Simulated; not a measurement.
Consider the formal exchange of groups at the Se–Si bond: `[SeH][SiH]1[CH2][AlH]1` + `[CH3][Zn][F]` → `[F][Zn][CH2][SeH]` + `[CH2]1[AlH][SiH2]1`.

Computed with an electronic-structure code on PBE0-D4/def2-TZVP structures; ΔE is electronic, products minus reactants. CBS: MP2 limit from def2 TZ/QZ plus the TZ coupled-cluster correction, frozen cores. DFT in def2-TZVPP. For Se outer-core shells are correlated without core-valence functions, which leaves a few kJ/mol of doubt a bond. Scalar relativity is left out up to krypton. One conformer a species, not always the lowest.

```csv
level,ΔE (eV)
ωB97M-V,1.30
HF/def2-QZVPP,1.21
```

What does CCSD(T)/CBS give? (Estimate.)

The program gave: +1.30 eV. The listed levels differ from it by 0.00, -0.09 eV.

Largest T1 diagnostic among the species: 0.016.

In def2-TZVPP, CCSD(T) changes the Hartree–Fock value by +0.04 eV (the triples alone add +0.02 eV) and MP2 changes it by +0.11 eV.

CCSD(T)/CBS has its own doubt, a few kJ/mol and more with outer-core shells, so smaller differences from it don't rank the levels.

Wall-clock times of runs on species here (6 to 9 atoms): PBE0-D4/def2-TZVPP single point (4 runs), 0.75 to 3.1 s each; PBE0-D4/def2-TZVP vibrational analysis (3 runs), 15 s to 2.5 min each. They ran on 2 to 4 threads of Arm Neoverse V1 or Intel Xeon 6975P-C (where recorded). Some hosts were shared with other jobs. The program was a development build.
